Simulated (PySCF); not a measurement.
Isomers of C2H4BN. All species are isolated molecules in the gas phase. One relaxed conformer stands for each flexible species; it need not be the lowest. Strings in code marks are SMILES.

The S1–T1 gap (TDA) from two functionals at the same geometries (CAM-B3LYP-D3(BJ)/def2-TZVP), both in PySCF: PBE-D3(BJ)/def2-TZVP and TPSSh-D3(BJ)/def2-TZVP. Excitations are Tamm–Dancoff values on a coarser integration grid. The basis has no diffuse functions, so Rydberg states are missing or too high.

| species | PBE-D3(BJ)/def2-TZVP (eV) | TPSSh-D3(BJ)/def2-TZVP (eV) |
|---|---|---|
| `BN=C=C` | 1.35 | 1.26 |
| `C(=B)/C=N\[H]` | 0.41 | 0.40 |
| `CBC#N` | 0.40 | 0.43 |
| `NC1=CB1` | 1.12 | 1.31 |
| `[H]/N=C\B=C` | 0.56 | 0.62 |
| `C=CB=N` | 1.11 | 1.53 |
| `NC#CB` | 0.91 | 1.05 |
| `[H]/B=C/N=C` | 0.46 | 0.44 |
| `BNC#C` | 1.23 | 1.26 |
| `B=NC=C` | 1.83 | 2.08 |

Over these rows, drawn at random from the members with no instability flagged (it was tested for open shells, ions and some series alone), PBE minus TPSSh-D3(BJ): mean -0.10 eV, from -0.42 eV to +0.09 eV.
